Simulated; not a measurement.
Reactions of C₃H₈AlF (`[CH3][Al]([CH3])[CH2]F`).

Calculated with an electronic-structure code (gas phase, PBE0-D4/def2-TZVP geometries, no zero-point term in ΔE). CBS: MP2 limit from def2 TZ/QZ plus the TZ coupled-cluster correction, frozen cores. This one scheme is used for every species, atoms too. Open shells (•) are unrestricted, without spin–orbit coupling. Spin–orbit coupling would lower the free atoms: a little for F. Elements past krypton have def2 core potentials. Bonds to Ga, Te are less sure, by a few kJ/mol each and by 10 to 20 or more in all where they break to atoms, as the def2 sets lack core-valence functions. Scalar relativity is left out up to krypton. One conformer a species, not always the lowest.

```tsv
reaction	CCSD(T)/CBS(def2) (kcal/mol)
`[CH3][Al]([CH3])[CH2]F` + `F[SiH2]OP` → `[CH3][Al]([F])[CH2]F` + `C[SiH2]OP`	-11.5
`[CH3][Al]([CH3])[CH2]F` → `CC[CH](F)[AlH2]`	19.9
`[CH3][Al]([CH3])[CH2]F` + `[NH2][AlH2]` → `FC[NH][AlH2]` + `[CH3][AlH][CH3]`	?
`[CH3][Al]([CH3])[CH2]F` + `N#COCO` → `[CH3][Al]([CH3])[CH2]O` + `N#COCF`	3.8
`[CH3][Al]([CH3])[CH2]F` → `[CH3][AlH][CH3]` + `[CH]F`	90.9
`[CH3][Al]([CH3])[CH2]F` + H₂ → `[CH3][AlH][CH2]F` + CH₄	?
`[CH3][Al]([CH3])[CH2]F` + `[OH][Ga]([F])[F]` → `[CH3][Al]([OH])[CH2]F` + `[CH3][Ga]([F])[F]`	-26.1
`[CH3][Al]([CH3])[CH2]F` → `[CH2][Al]([CH3])[CH3]`• + F•	?
`[CH3][Al]([CH3])[CH2]F` → `[CH3][AlH][CH2]F` + `[CH2]` (triplet)	115.3
`[CH3][Al]([CH3])[CH2]F` + H₂Te → `[CH3][Al]([CH3])[TeH]` + `CF`	-37.4
```

**Question.** Fill in the missing values. (An estimate is asked.)

**Answer.** The program gave: `[CH3][Al]([CH3])[CH2]F` + `[NH2][AlH2]` → `FC[NH][AlH2]` + `[CH3][AlH][CH3]`: +4.3 kcal/mol; `[CH3][Al]([CH3])[CH2]F` + H₂ → `[CH3][AlH][CH2]F` + CH₄: -5.0 kcal/mol; `[CH3][Al]([CH3])[CH2]F` → `[CH2][Al]([CH3])[CH3]`• + F•: +103.8 kcal/mol.

Largest T1 diagnostic: 0.018, for `[CH]F`.

Wall times of runs on species here (2 to 14 atoms): PBE0-D4/def2-TZVP relaxation (23 runs), 0.15 s to 2 min each; PBE0-D4/def2-TZVP vibrational analysis (18 runs), 0.15 s to 4.5 min each. They ran on 2 to 4 threads of various AMD EPYC, Arm Neoverse and Intel Xeon processors (where recorded). Some hosts were shared, and the program was a development build.
